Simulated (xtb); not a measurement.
The xtb input:
```
$ xtb mol.xyz --gfn 2 --opt vtight --json

# file mol.xyz
2

Cl    -0.00571049    -0.00267502     0.69526618
H      0.02347322    -0.02885661    -0.69088469
```

Question: What does this run give for the HOMO-LUMO gap, dipole moment, total energy at the end of the optimisation?

Answer: 
```json
{
 "HOMO-LUMO gap": "9.18 eV",
 "dipole_moment": "1.05 D",
 "total_energy_at_the_end_of_the_optimisation": "-5.0528 Eh"
}
```
